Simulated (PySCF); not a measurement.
# Radial density of Cf⁸⁰⁺ (californium, charge +80)

M06-2X, [Ar], closed-shell 1S. Calculation: PySCF 2.14, in an even-tempered Gaussian basis (16 s from 30 bohr⁻², ratio 2.5; 13 p from 38 bohr⁻², ratio 2.5; 4 d from 150 bohr⁻², ratio 2.7; 4 f from 230 bohr⁻², ratio 2.7); the spin-free X2C one-electron Hamiltonian (Gaussian nucleus).

```json
{"r (bohr)": "0.0155", "4πr²ρ (e/bohr)": "123.7"}
{"r (bohr)": "0.0261", "4πr²ρ (e/bohr)": "159.8"}
{"r (bohr)": "0.0439", "4πr²ρ (e/bohr)": "164.9"}
{"r (bohr)": "0.0739", "4πr²ρ (e/bohr)": "71.42"}
{"r (bohr)": "0.124", "4πr²ρ (e/bohr)": "80.01"}
{"r (bohr)": "0.209", "4πr²ρ (e/bohr)": "14.55"}
{"r (bohr)": "0.352", "4πr²ρ (e/bohr)": "0.1195"}
```

Densities and radii are taken from the X2C orbitals without a picture-change correction, which distorts them close to the nucleus.

Spin-orbit coupling, which splits the p, d and f shells strongly at this Z, is absent.
